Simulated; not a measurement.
`[CH3][Ga]([SiH3])[Cl]` + H₂ → `[CH3][GaH][SiH3]` + HCl  (hydrogenolysis of a Ga–Cl bond)

Gas-phase electronic energies from the program, PBE0-D4/def2-TZVP geometries. CBS: MP2 limit from def2 TZ/QZ plus the TZ coupled-cluster correction, frozen cores. This one scheme is used for every species. DFT in def2-TZVPP. B3LYP here is the variant with VWN-RPA as its local correlation; programs differ in this. For Ga outer-core shells are correlated without core-valence functions, which leaves a few kJ/mol of doubt a bond. Scalar relativity is left out up to krypton.

`[CH3][Ga]([SiH3])[Cl]`:

Z-matrix (Å, degrees):
```
C
Ga 1 1.960
H 1 1.093 2 110.0
H 1 1.093 2 110.1 3 -118.3
H 1 1.090 2 110.7 3 120.8
Si 2 2.409 1 131.1 3 60.2
Cl 2 2.170 1 114.5 3 -119.8
H 6 1.490 2 109.8 1 -58.9
H 6 1.485 2 111.7 1 -179.9
H 6 1.490 2 109.8 1 59.2
```

H₂:

Z-matrix (Å, degrees):
```
H
H 1 0.746
```

`[CH3][GaH][SiH3]`:

Cartesian coordinates in Å:
```
C 1.039 -0.037 -1.594
Ga 0.780 0.159 0.350
Si -1.421 -0.043 1.333
H 0.103 -0.132 -2.144
H 1.646 -0.927 -1.787
H 1.597 0.818 -1.986
H 2.048 0.441 1.246
H -2.008 -1.377 1.013
H -1.445 0.116 2.813
H -2.340 0.982 0.754
```

HCl:

Cartesian coordinates in Å:
```
Cl -0.257 -0.299 0.503
H 0.257 0.299 -0.503
```

```tsv
species	B3LYP energy (Eh)
`[CH3][Ga]([SiH3])[Cl]`	-2716.45618
H₂	-1.18000
`[CH3][GaH][SiH3]`	-2256.75471
HCl	-460.83627
```

Q: Work out ΔE.

A: ΔE = (-2256.75471) + (-460.83627) − (-2716.45618) − (-1.18000) = 0.04520 Eh = +118.7 kJ/mol. CCSD(T)/CBS gives +124.2 kJ/mol.

Largest T1 diagnostic among the species: 0.012.

At CCSD(T), def2-SVP lies −4.9 kJ/mol from the extrapolated value and def2-TZVPP −4.0 kJ/mol. Leaving LDA and LC-ωPBE aside and taking each functional with its dispersion term where it has one, the values, not all of them listed here, spread over 12.0 kJ/mol, from B97M-V to r2SCAN-D4. LDA lies −3.6 kJ/mol from PBE without D4. The D4 term adds +6.7 kJ/mol with B3LYP and +3.7 kJ/mol with PBE0; it sums over pairs of atoms, weighted by their polarisabilities, and B3LYP, whose exchange is more repulsive, gets the larger term.

Wall times of runs on species here (2 to 10 atoms): PBE0-D4/def2-TZVPP single point (4 runs), 0.05 to 4.9 s each on 2 to 4 threads; r2SCAN-D4/def2-TZVPP single point (4 runs), 0.2 to 7 s each on 2 to 4 threads; LC-wPBE/def2-TZVPP single point, 2.3 s on 4 threads; B97M-V/def2-TZVPP single point (4 runs), 0.15 to 13 s each on 2 to 4 threads; CCSD(T)/def2-TZVPP single point (4 runs), 0.1 s to 2 min each on 2 to 4 threads; PBE0-D4/def2-TZVP vibrational analysis (4 runs), 0.15 s to 2.5 min each on 2 to 4 threads. The processor was Intel Xeon Platinum 8581C (where recorded). Some hosts were shared with other jobs. The program was a development build.
